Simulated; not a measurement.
Problem. All-electron atom: the berkelium ion Bk2+ in [Rn] 5f(5/2: 6, 7/2: 2) 6d(3/2: 1, 5/2: 0) (not the ground configuration). All-electron calculation, Dirac Kohn-Sham, relativistic LDA (MacDonald-Vosko exchange, VWN5 correlation), spin-unpolarised, spherical densities, finite nucleus; Fermi nuclear charge, rms radius 5.82 fm (estimated from 0.836 A^(1/3) + 0.57 fm). Program: a radial shooting solver on a logarithmic mesh with Libxc functionals. Some entries of the table are withheld. Estimate them.

orbital,occ.,eigenvalue (hartree),<r^2> (bohr^2)
1s1/2,2,-4801.239,0.0002273
2s1/2,2,-916.5102,0.003315
2p1/2,2,-886.7935,0.002253
2p3/2,4,-706.2569,0.003409
3s1/2,2,-235.9209,0.02145
3p1/2,2,-222.0926,0.01913
3p3/2,4,-179.8574,0.02516
3d3/2,4,-157.9337,0.01872
3d5/2,6,-149.5740,0.02031
4s1/2,2,-62.38647,0.09828
4p1/2,2,-55.99213,0.09719
4p3/2,4,-44.66908,0.1235
4d3/2,4,(1),0.1209
4d5/2,6,(2),0.1290
4f5/2,6,-18.94483,0.1187
4f7/2,8,-18.38279,0.1225
5s1/2,2,-14.67307,0.4071
5p1/2,2,-12.07155,0.4360
5p3/2,4,-9.20061,0.5549
5d3/2,4,(3),0.6796
5d5/2,6,(4),0.7293
6s1/2,2,-2.61474,1.962
6p1/2,2,-1.83960,2.437
6p3/2,4,-1.37599,3.339
5f5/2,6,-0.81670,1.653
5f7/2,2,-0.75952,1.766
6d3/2,1,-0.55855,7.248
6d5/2,0,-0.52750,7.948

Solution. 
(1) 4d3/2 eigenvalue (hartree): -34.48507
(2) 4d5/2 eigenvalue (hartree): -32.42918
(3) 5d3/2 eigenvalue (hartree): -5.37143
(4) 5d5/2 eigenvalue (hartree): -4.94052

Timing: the run behind this needed 0.25 s of wall time on one thread (processor not recorded).
